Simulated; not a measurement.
Polarisability of the francium ion Fr5+, [Hg] 6p2, at imaginary frequency. Calculated with a radial shooting solver on a logarithmic mesh with Libxc functionals: scalar-relativistic Kohn-Sham, LB94 model potential, spin-polarised, spherical densities, finite nucleus; open shells are filled with parallel spins first (spin-orbit coupling, left out, can overturn this in heavy ions); Fermi nuclear charge, rms radius 5.6951 fm. Response by self-consistent Sternheimer equations with the Hartree and adiabatic LDA kernel, the relativistic mass of each level held fixed and spin-orbit coupling left out.

| w (hartree) | alpha1(iw) (bohr^3) |
|---|---|
| 0.00266 | 6.205 |
| 0.0143 | 6.204 |
| 0.0360 | 6.197 |
| 0.0697 | 6.175 |
| 0.118 | 6.119 |
| 0.186 | 5.997 |
| 0.280 | 5.757 |
| 0.413 | 5.324 |
| 0.605 | 4.632 |
| 0.892 | 3.697 |
| 1.35 | 2.665 |
| 2.12 | 1.721 |
| 3.59 | 0.9460 |
| 6.94 | 0.3832 |
| 17.5 | 0.09454 |

Static values: alpha1 = 6.205 bohr^3 (0.9195 angstrom^3; uncoupled 10.36). C6 = 34.77, triple-dipole C9 = 148.9 atomic units. One-pole (London) frequency 4 C6 / (3 alpha1^2) = 1.204 hartree, against 2.431 for minus the highest occupied eigenvalue.

Cost: the calculation behind this took 3.4 s on one thread (processor not recorded).
